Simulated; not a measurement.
RuCp(ring): binding per atom (eV) at several levels, gas phase, relaxed structures. Core potentials for Ru in the def2 sets, no spin–orbit coupling. Binding counts from free atoms in the multiplicity of their measured ground term, without zero-point energy. Singlets are spin-restricted. Names give formal oxidation states. The structures are stationary points that may keep the symmetry of their start. Remarks come from the PBE and PBE0 runs and from stability tests at other levels; not every state was tested.

```tsv
species	state	geometry	PBE-D4/def2-SVP	PBE-D4/def2-TZVP	r2SCAN-D4/def2-TZVP	PBE0-D4/def2-SVP	PBE0-D4/def2-TZVP
RuCp2 (C10H10Ru)	singlet	PBE-D4/def2-SVP	5.21	5.15	4.99	5.09	5.03
RuCp(C5H4SiH3) (C10H12RuSi)	singlet	r2SCAN-D4/def2-SVP	4.94	4.89	4.76	4.83	4.78
```

Question: Estimate the rows for RuCp(cyclohexadienyl) (C11H12Ru) (singlet, PBE-D4/def2-SVP geometry).

Answer: 
```json
{"species": "RuCp(cyclohexadienyl) (C11H12Ru)", "state": "singlet", "geometry": "PBE-D4/def2-SVP", "PBE-D4/def2-SVP": "5.09", "PBE-D4/def2-TZVP": "5.03", "r2SCAN-D4/def2-TZVP": "4.88", "PBE0-D4/def2-SVP": "4.97", "PBE0-D4/def2-TZVP": "4.91", "remarks": "no other spin run"}
```

Timing: 42 timed runs behind this (inputs of 21 to 24 atoms) took 3.2 s to 9 min of wall time each (median 11 s), on 2 to 4 threads of AMD EPYC 7R13 or Intel Xeon Platinum 8488C, plus one NVIDIA H100 GPU for 27 of the runs. The hosts and some GPUs were shared, so the times are rough. The program was a development build.
